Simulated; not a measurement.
**A relaxation, step by step**

C2H11NSi, closed shell, PBE0-D4/def2-TZVP. Settings:

```yaml
hamiltonian: {xc: pbe0, dispersion: d4}
relax: {f_tol: 0.005, max_steps: 200}
```

Start, a step off a saddle point along its unstable mode:

```csv
atom,x (Å),y (Å),z (Å)
Si1,-1.0617,-0.1052,0.7635
N2,-0.0918,-0.7628,-0.6161
C3,-0.3023,-0.1197,-1.9033
H4,-1.1735,1.3826,0.8138
H5,-2.3993,-0.5481,0.3473
H6,-0.8444,-0.7778,2.0828
H7,0.8532,-0.1512,0.2951
C8,1.3547,0.5209,1.2115
H9,-0.1167,-1.7736,-0.6837
H10,-1.3429,-0.1889,-2.2346
H11,-0.0370,0.9409,-1.8198
H12,0.3423,-0.5560,-2.6717
H13,2.0868,-0.1826,1.6073
H14,0.8822,0.9799,2.1069
H15,1.8506,1.3417,0.7012
```

```
              step  energy less the last (meV)  largest force component (eV/Å)
                 1                      1823.4                           1.833
                 3                       479.4                           1.197
                 5                        70.8                           0.484
7 (rejected trial)                        66.7                           1.096
                 9                        12.5                           0.200
                11                         5.5                           0.046
                13                         4.6                           0.015
                15                         4.3                           0.028
                17                         3.8                           0.040
                19                         3.5                           0.054
                21                         2.9                           0.055
                23                         2.2                           0.075
                25                         1.2                           0.056
                27                         0.5                           0.032
                29                         0.1                           0.019
                31                         0.0                           0.003
```

Step 21, positions (Å) and forces (eV/Å):

```tsv
atom	x	y	z	Fx	Fy	Fz
Si1	-1.797	-0.340	0.522	-0.013	0.001	0.006
N2	-0.648	-0.879	-0.635	0.007	0.003	-0.026
C3	-0.395	-0.181	-1.879	-0.013	-0.014	0.006
H4	-1.497	1.079	0.852	0.001	-0.009	0.002
H5	-3.224	-0.387	0.076	0.009	0.002	0.001
H6	-1.663	-1.208	1.721	0.001	0.009	-0.009
H7	1.447	0.142	0.719	0.046	0.032	0.035
C8	2.127	0.740	1.330	0.001	0.004	-0.009
H9	-0.463	-1.868	-0.683	0.001	0.013	-0.003
H10	-1.106	-0.429	-2.679	0.021	0.006	0.022
H11	-0.456	0.898	-1.710	0.001	-0.013	0.001
H12	0.614	-0.390	-2.244	-0.013	0.002	0.004
H13	3.023	0.161	1.561	-0.050	0.026	-0.018
H14	1.628	1.018	2.260	0.024	-0.006	-0.048
H15	2.411	1.644	0.787	-0.022	-0.055	0.037
```

Last step (31):

```
15
angstrom
Si -1.9091 -0.3917 0.5187
N -0.6979 -0.9412 -0.5677
C -0.2543 -0.1646 -1.7059
H -1.4997 0.9379 1.0456
H -3.2692 -0.2181 -0.0787
H -2.0094 -1.3905 1.6142
H 1.4205 0.0433 0.7880
C 2.1218 0.7816 1.1774
H -0.6039 -1.9359 -0.6967
H -0.8990 -0.2659 -2.5888
H -0.2305 0.8948 -1.4366
H 0.7634 -0.4423 -1.9943
H 3.1192 0.3469 1.2418
H 1.8013 1.0994 2.1695
H 2.1471 1.6461 0.5137
```

The run took about 38 s on 8 CPU threads of an Arm Neoverse V2 (shared host).
